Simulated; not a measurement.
Calculated with an electronic-structure code (gas phase, PBE0-D4/def2-TZVP geometries, no zero-point term in ΔE). CCSD(T)/CBS is the MP2 limit (def2-TZVPP, def2-QZVPP) plus CCSD(T) − MP2 in def2-TZVPP, frozen cores. Functionals use def2-TZVPP. B3LYP here is the variant with VWN-RPA as its local correlation; programs differ in this. For Ge outer-core shells are correlated without core-valence functions, which leaves a few kJ/mol of doubt a bond. Scalar relativity is left out up to krypton. One conformer a species, not always the lowest.

`CC(C)[O][GeH2][F]` + `BNC=C` → `C=C[NH][GeH2][F]` + `BOC(C)C`  (redistribution)

`CC(C)[O][GeH2][F]`:

```xyz
15

C     1.473    0.475   -0.043
C     0.131    0.016    0.489
C    -0.292    0.774    1.727
O    -0.882    0.213   -0.498
Ge   -1.231   -1.029   -1.686
F     0.101   -1.112   -2.808
H     2.253    0.333    0.710
H     1.428    1.537   -0.300
H     1.752   -0.081   -0.940
H     0.194   -1.056    0.737
H    -0.383    1.839    1.499
H     0.445    0.652    2.524
H    -1.258    0.417    2.088
H    -2.453   -0.562   -2.473
H    -1.278   -2.415   -1.026
```

`BNC=C`:

```xyz
10

B     0.618   -0.625    1.645
N     0.507    0.073    0.443
C    -0.517   -0.049   -0.490
C    -0.599    0.629   -1.630
H    -0.235   -1.414    1.929
H     1.561   -0.410    2.346
H     1.218    0.743    0.187
H    -1.275   -0.771   -0.205
H     0.154    1.352   -1.924
H    -1.432    0.472   -2.300
```

`C=C[NH][GeH2][F]`:

```xyz
11

C     2.132    0.394   -0.334
C     0.862    0.474    0.057
N    -0.069   -0.548    0.038
Ge   -1.848   -0.337    0.320
F    -2.633    0.170   -1.154
H     2.780    1.255   -0.254
H     2.553   -0.520   -0.739
H     0.478    1.411    0.454
H     0.260   -1.415   -0.359
H    -2.054    0.810    1.310
H    -2.461   -1.695    0.661
```

`BOC(C)C`:

Z-matrix (Å, degrees):
```
C
O 1 1.430
C 1 1.512 2 108.3
C 1 1.512 2 108.3 3 -122.5
H 1 1.097 2 108.1 3 118.7
B 2 1.338 1 122.4 3 -119.4
H 3 1.092 1 110.4 2 -179.9
H 3 1.092 1 110.8 2 60.0
H 3 1.093 1 110.3 2 -60.0
H 4 1.092 1 110.8 2 -60.1
H 4 1.092 1 110.4 2 179.8
H 4 1.092 1 110.3 2 59.9
H 6 1.204 2 120.3 1 -0.0
H 6 1.197 2 117.1 1 180.0
```

```
             level  ΔE (kcal/mol)  difference from CCSD(T)/CBS
            PBE-D4            5.2                          0.2
           PBE0-D4            5.0                          0.0
          B3LYP-D4            5.2                          0.2
           ωB97M-V            4.9                         -0.1
            r2SCAN            5.4                          0.4
    MP2/def2-TZVPP            4.9                         -0.1
CCSD(T)/def2-TZVPP            5.1                          0.1
     HF/def2-QZVPP            4.4                         -0.6
    MP2/def2-QZVPP            4.9                         -0.1
SCS-MP2/def2-QZVPP            4.8                         -0.2
       CCSD(T)/CBS            5.0                            0
```

Largest T1 diagnostic among the species: 0.013.

CCSD(T)/CBS has its own doubt, a few kJ/mol and more with outer-core shells, so smaller differences from it don't rank the levels.

Wall-clock times of runs on species here (10 to 15 atoms): PBE-D4/def2-TZVPP single point (4 runs), 1.1 to 10 s each on 2 to 4 threads; B3LYP-D4/def2-TZVPP single point (4 runs), 1.8 to 25 s each on 2 to 4 threads; B97M-V/def2-TZVPP single point (3 runs), 3.3 to 34 s each on 2 to 4 threads; MP2/def2-QZVPP single point (4 runs), 7.6 to 31 s each on 2 to 4 threads, plus one NVIDIA H100 GPU for one of the runs; PBE0-D4/def2-TZVP relaxation (4 runs), 9 to 59 s each on 2 to 4 threads, plus one NVIDIA H100 GPU for one of the runs; CCSD(T)/def2-TZVPP single point (4 runs), 9.5 s to 5.2 min each on 2 to 4 threads, plus one NVIDIA H100 GPU for one of the runs. They ran on AMD EPYC 7R43 or Arm Neoverse V1 (where recorded). Some hosts and some GPUs were shared with other jobs. The program was a development build.
